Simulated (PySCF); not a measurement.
## Löwdin shares of the frontier orbitals

Species: Cu(IH)(CF3), C₄H₄CuF₃N₂ (singlet state).
Geometry (PBE0-D3(BJ)/def2-SVP, Å), atoms numbered from 1 in this order:
```xyz
14
C4H4CuF3N2 angstrom
Cu     0.003   -0.019   -1.474
C      0.004   -0.028    0.434
N      0.400   -1.002    1.282
C      0.256   -0.649    2.605
C     -0.258    0.609    2.600
N     -0.397    0.952    1.273
H      0.767   -1.886    0.953
H      0.522   -1.305    3.429
H     -0.528    1.271    3.417
H     -0.758    1.835    0.937
C     -0.006    0.028   -3.432
F     -1.081   -0.576   -4.014
F      1.071   -0.567   -4.021
F     -0.013    1.294   -3.947
```

Computed with TDDFT CAM-B3LYP/def2-SVPD, vertical, gas phase, core orbitals frozen in the response in PySCF 2.14.0, density-fitted response routines.

Kohn–Sham orbitals with the atoms that hold most of them (Löwdin shares over 4%, at most four atoms; ? is withheld):

```
orbital  ε (eV)                             atoms
 HOMO-3   -9.21                           Cu1 99%
 HOMO-2   -8.99  Cu1 52%, C2 13%, C11 12%, F13 6%
 HOMO-1   -8.92                                 ?
   HOMO       ?  Cu1 43%, C11 26%, F14 9%, F12 9%
   LUMO    0.11                                 ?
 LUMO+1    0.28  Cu1 29%, H7 12%, C4 12%, H10 11%
 LUMO+2    0.50   Cu1 53%, H10 12%, H7 10%, C2 5%
```

Task: Which atoms hold the LUMO, and with what shares?

Result: C2 (bonded to Cu and 2 N) 30%; Cu1 (bonded to 2 C) 29%; N3 (bonded to 2 C and H) 14%; N6 (bonded to 2 C and H) 14%. By element: carbon 30% or more, copper 29%, nitrogen 29%.

Task: Which atoms hold the HOMO-1, and with what shares?

Result: Cu1 (bonded to 2 C) 59%; C4 (bonded to C, N and H) 11%; C5 (bonded to C, N and H) 11%; N6 (bonded to 2 C and H) 5%. By element: copper 59%, carbon 23% or more, nitrogen 5% or more.

Task: What is the HOMO energy, and the HOMO–LUMO gap?

Result: ε(HOMO) = -7.54 eV; the gap is 7.65 eV (0.2811 hartree).

Task: How does S1 compare with the orbital gap of 7.65 eV?

Result: S1 is at 4.42 eV (f = 0.039), 3.23 eV below the gap, made of HOMO→LUMO (86%), HOMO-2→LUMO (11%). Without the coupling terms of the response equations the lowest excitation would equal the gap.

Task: One configuration dominates each of S1 and S7. Which, and how do the shares of the two leading atoms of either orbital change from the occupied to the empty one?

Result: 
- S1 (4.42 eV, f 0.039), HOMO→LUMO (86%): Cu1 43% → 29%, C11 26% → at most 13%, C2 at most 9% → 30%; the Löwdin share of copper is 43% in HOMO and 29% in LUMO
- S7 (5.71 eV, f 0.0026), HOMO-2→LUMO (76%): Cu1 52% → 29%, C2 13% → 30%; the Löwdin share of copper is 52% in HOMO-2 and 29% in LUMO

Run time: the TDDFT CAM-B3LYP/def2-SVPD run behind this (14 atoms in its input) took 7 min of wall time on one thread of Intel Xeon at 2.5 GHz, with a peak memory of 1.6 GiB. The host was shared with other jobs.
